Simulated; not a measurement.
Ionisation ladder of iridium, from Ir I to Ir XXII. Each ion is in the ground configuration listed by NIST, and IE = E(next ion) - E(this ion). Calculated with a radial shooting solver on a logarithmic mesh with Libxc functionals: non-relativistic Kohn-Sham, TPSS, spin-polarised, spherical densities, point nucleus; open shells are filled with parallel spins first (spin-orbit coupling, left out, can overturn this in heavy ions); meta-GGA in the generalised Kohn-Sham scheme; relativity is left out, which matters for an element this heavy.

\begin{tabular}{lrrrrrrrrr}
species & configuration & E (hartree) & IE, Delta-SCF (eV) & -e(HOMO) (eV) & HOMO & <r> HOMO (bohr) & IE, NIST (eV) & kind & error (eV) \\ \hline
Ir I & [Xe] 4f14 5d7 6s2 & -16809.5617 & 7.342 & 4.634 & 6s down & 3.36 & 8.967 & exp. & -1.625 \\
Ir II & [Xe] 4f14 5d7 6s1 & -16809.2919 & 15.382 & 12.070 & 6s up & 2.96 & 17.0 & semi-emp. & -1.618 \\
Ir III & [Xe] 4f14 5d7 & -16808.7267 & 29.807 & 23.833 & 5d down & 1.60 & 28 & theory & +1.807 \\
Ir IV & [Xe] 4f14 5d6 & -16807.6313 & 42.419 & 35.955 & 5d down & 1.53 & 40 & theory & +2.419 \\
Ir V & [Xe] 4f14 5d5 & -16806.0724 & 60.469 & 53.268 & 5d up & 1.45 & 57 & theory & +3.469 \\
Ir VI & [Xe] 4f14 5d4 & -16803.8502 & 75.343 & 67.792 & 5d up & 1.41 & 72 & theory & +3.343 \\
Ir VII & [Xe] 4f14 5d3 & -16801.0814 & 90.858 & 83.001 & 5d up & 1.36 & 89 & theory & +1.858 \\
Ir VIII & [Xe] 4f14 5d2 & -16797.7424 & 106.93 & 98.808 & 5d up & 1.33 & 105 & theory & +1.9 \\
Ir IX & [Xe] 4f14 5d1 & -16793.8128 & 123.49 & 115.13 & 5d up & 1.29 & 123 & semi-emp. & +0.8 \\
Ir X & [Xe] 4f14 & -16789.2747 & 192.28 & 182.54 & 5p & 1.09 & 195 & semi-emp. & -2.5 \\
Ir XI & [Kr] 4d10 4f14 5s2 5p5 & -16782.2086 & 211.86 & 202.05 & 5p down & 1.07 & 217 & theory & -5.1 \\
Ir XII & [Kr] 4d10 4f14 5s2 5p4 & -16774.4230 & 231.42 & 221.66 & 5p down & 1.06 & 240 & theory & -8.6 \\
Ir XIII & [Kr] 4d10 4f14 5s2 5p3 & -16765.9184 & 257.17 & 246.80 & 5p up & 1.04 & 264 & theory & -6.8 \\
Ir XIV & [Kr] 4d10 4f14 5s2 5p2 & -16756.4674 & 277.98 & 267.57 & 5p up & 1.03 & 303 & theory & -25.0 \\
Ir XV & [Kr] 4d10 4f14 5s2 5p1 & -16746.2518 & 298.70 & 288.38 & 5p up & 1.02 & 329 & theory & -30.3 \\
Ir XVI & [Kr] 4d10 4f14 5s2 & -16735.2747 & 384.23 & 342.40 & 5s & 0.962 & 356 & theory & +28.2 \\
Ir XVII & [Kr] 4d10 4f13 5s2 & -16721.1545 & 423.68 & 369.89 & 5s down & 0.945 & 407 & theory & +16.7 \\
Ir XVIII & [Kr] 4d10 4f12 5s2 & -16705.5847 & 409.20 & 398.06 & 5s down & 0.929 & 445 & theory & -35.8 \\
Ir XIX & [Kr] 4d10 4f12 5s1 & -16690.5469 & 435.74 & 424.35 & 5s up & 0.919 & 472 & theory & -36.3 \\
Ir XX & [Kr] 4d10 4f12 & -16674.5336 & 523.44 & 502.24 & 4f down & 0.475 & 510 & theory & +13.4 \\
Ir XXI & [Kr] 4d10 4f11 & -16655.2975 & 566.62 & 544.84 & 4f down & 0.467 & 560 & theory & +6.6 \\
Ir XXII & [Kr] 4d10 4f10 & -16634.4746 & 610.92 & 588.58 & 4f down & 0.459 & 610 & theory & +0.9 \\
\end{tabular}

Reference values: NIST Atomic Spectra Database (exp. = measured, semi-emp. = semi-empirical, theory = theoretical value adopted there). Errors are taken from the NIST values before rounding. The ionisation energy per charge of the ion left behind rises most, in proportion, at Ir X ([Xe] 4f14), from 13.721 to 19.228 eV. Against the entries that are not theoretical the mean signed error is -7.1 % and the largest -18.1 %. Relativity is left out here, which matters for elements this heavy. Open shells are spherical and high-spin; term and fine-structure splittings are not resolved. Where the value falls from one ion to the next, the NIST configurations are not the lowest of this model.

Timing: 23 timed runs behind this took 0.2 to 0.27 s of wall time each (median 0.23 s), on one thread (processor not recorded).
